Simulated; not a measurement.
The same ligand exchange along the group B, Ga, In.

Calculated with an electronic-structure code (gas phase, PBE0-D4/def2-TZVP geometries, no zero-point term in ΔE). CCSD(T)/CBS adds triple-zeta CCSD(T) − MP2 to the extrapolated MP2 energy (def2 sets, frozen cores). This one scheme is used for every species. Functionals use def2-TZVPP. def2 core potentials past Kr. For Ga, In outer-core shells are correlated without core-valence functions, which leaves a few kJ/mol of doubt a bond. Scalar relativity is left out up to krypton. One conformer a species, not always the lowest.

```csv
reaction,r2SCAN-D4 (kJ/mol)
`COB(S)OC` + H–F → `COB(F)S` + CH₃OH,-13
`C[O][Ga]([SH])[O]C` + H–F → `C[O][Ga]([F])[SH]` + CH₃OH,-35
`C[O][In]([SH])[O]C` + H–F → `C[O][In]([F])[SH]` + CH₃OH,-43
```

(1) Give the CCSD(T)/CBS values in the same order. (An estimate is asked.)

Largest T1 diagnostic: 0.016, for `C[O][In]([F])[SH]`.

Results:

(1) The program gave: -5, -26, -33 kJ/mol.

Wall-clock times of runs on species here: PBE0-D4/def2-TZVP vibrational analysis (5 runs), 1.2 s to 2.4 min each. They ran on 2 to 4 threads of AMD EPYC 7R13 or Intel Xeon at 2.8 GHz (where recorded), plus one NVIDIA H100 GPU for 2 of the runs. Some shared hosts and GPUs; development build.
